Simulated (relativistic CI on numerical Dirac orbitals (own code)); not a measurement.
**Inner-shell lines of Ce XXXIII**

These numbers are calculated, not measured: Dirac-Coulomb-Breit CI, separate exchange-only KLI orbitals for each configuration, a model potential for QED, valence Slater integrals scaled by 0.9 (own radial code, finite nucleus).

Configuration list (outside the closed core 2s2 2p6 3s2 3p6): 1s2 3d8, 1s 3d8 4p. Levels of other configurations are missing.

The table holds the strongest lines. The upper levels have an inner-shell vacancy. Auger decay, open to those above the ionisation limit, is not computed, and radiative decays to configurations outside the model are missing too. Absolute energies can be off by a few tenths of a per cent, and at this charge the scaling can make term splittings too narrow, so close lines can change order. LS names give the leading component, which can be well under half, for lower levels too. Brackets number the levels in order of energy.

```
   λ (Å)                 Upper             Lower   A (s⁻¹)  gA (s⁻¹)
 0.30556  1s 3d8 4p 3G°_5 [11]  1s2 3d8 3F_4 [1]  2.17e+14  2.39e+15
0.305557  1s 3d8 4p 3D°_3 [12]  1s2 3d8 3F_4 [1]  2.37e+14  1.66e+15
0.305552  1s 3d8 4p 3H°_5 [31]  1s2 3d8 1G_4 [7]  2.18e+14  2.40e+15
0.305549  1s 3d8 4p 5G°_4 [20]  1s2 3d8 3F_3 [4]  2.16e+14  1.94e+15
 0.30531  1s 3d8 4p 3G°_5 [38]  1s2 3d8 3F_4 [1]  4.71e+14  5.19e+15
0.305301  1s 3d8 4p 3H°_5 [80]  1s2 3d8 1G_4 [7]  2.80e+14  3.09e+15
  0.3053  1s 3d8 4p 3P°_2 [49]  1s2 3d8 1D_2 [2]  3.32e+14  1.66e+15
0.305298  1s 3d8 4p 3D°_3 [50]  1s2 3d8 1D_2 [2]  4.31e+14  3.02e+15
0.305298  1s 3d8 4p 3F°_4 [42]  1s2 3d8 3F_4 [1]  4.43e+14  3.99e+15
0.305295  1s 3d8 4p 3D°_3 [43]  1s2 3d8 3F_4 [1]  3.26e+14  2.28e+15
0.305294  1s 3d8 4p 3G°_4 [62]  1s2 3d8 3F_3 [4]  4.71e+14  4.24e+15
0.305292  1s 3d8 4p 3P°_2 [72]  1s2 3d8 3P_2 [5]  3.20e+14  1.60e+15
0.305291  1s 3d8 4p 3D°_3 [73]  1s2 3d8 3P_2 [5]  3.97e+14  2.78e+15
0.305288  1s 3d8 4p 3G°_5 [84]  1s2 3d8 1G_4 [7]  1.91e+14  2.10e+15
0.305288  1s 3d8 4p 3F°_3 [64]  1s2 3d8 3F_3 [4]  4.07e+14  2.85e+15
0.305286  1s 3d8 4p 3D°_2 [65]  1s2 3d8 3F_3 [4]  3.84e+14  1.92e+15
0.305284  1s 3d8 4p 3D°_2 [83]  1s2 3d8 3P_1 [6]  3.54e+14  1.77e+15
0.305278  1s 3d8 4p 3F°_2 [94]  1s2 3d8 3F_2 [8]  4.04e+14  2.02e+15
0.305273  1s 3d8 4p 3G°_3 [97]  1s2 3d8 3F_2 [8]  4.53e+14  3.17e+15
0.305269  1s 3d8 4p 1G°_4 [89]  1s2 3d8 1G_4 [7]  4.17e+14  3.75e+15
```

The run behind this needed 0.21 s of wall time on one thread (processor not recorded).
